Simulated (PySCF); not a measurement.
**Relativistic terms along the 10-electron series**

Hartree-Fock calculated with PySCF 2.14 for the closed shells 1s1/2, 2s1/2, 2p1/2, 2p3/2, each ion in its own even-tempered s, p basis with a Gaussian nucleus. DC is four-component Dirac-Coulomb; Gaunt and Breit enter at first order (for levels, after relaxing the spinors in their mean field); X2C-1e keeps the bare 1/r₁₂; QED is absent.

| ion | E(DC) (hartree) | DC − non-relativistic (hartree) | X2C-1e − DC (hartree) | Gaunt (hartree) | Breit (hartree) |
| --- | --- | --- | --- | --- | --- |
| Ar⁸⁺ | -507.798 | -1.831 | 0.04912 | 0.1389 | 0.1286 |
| Mn¹⁵⁺ | -1053.868 | -7.413 | 0.1408 | 0.4181 | 0.3841 |
| Se²⁴⁺ | -2056.619 | -27.19 | 0.3716 | 1.144 | 1.047 |
| Tc³³⁺ | -3409.696 | -73.26 | 0.7758 | 2.445 | 2.233 |
| Xe⁴⁴⁺ | -5566.571 | -192.7 | 1.589 | 5.097 | 4.651 |
| Pm⁵¹⁺ | -7247.466 | -325.1 | 2.343 | 7.561 | 6.900 |
| Yb⁶⁰⁺ | -9792.577 | -591.3 | 3.667 | 11.84 | 10.82 |
| Hg⁷⁰⁺ | -13183.049 | -1070 | 5.758 | 18.43 | 16.85 |
| Pa⁸¹⁺ | -17708.940 | -1931 | 9.154 | 28.54 | 26.15 |
| Hs⁹⁸⁺ | -26837.887 | -4444 | 18.48 | 52.77 | 48.63 |

With what power of Z does each term grow between Z = 25 and Z = 108?

DC − non-relativistic: 4.37; X2C-1e − DC: 3.33; Gaunt: 3.31; Breit: 3.31. One-electron relativistic terms scale as Z⁴α² at low Z and faster as Zα grows; two-electron ones (picture change, Gaunt, Breit) as Z³α².

Time and hardware: 10 timed runs behind this took 92 s to 3.6 min of wall time each (median 2.3 min), on one thread of various AMD EPYC, Arm Neoverse and Intel Xeon processors. The hosts were shared, so the times are rough.
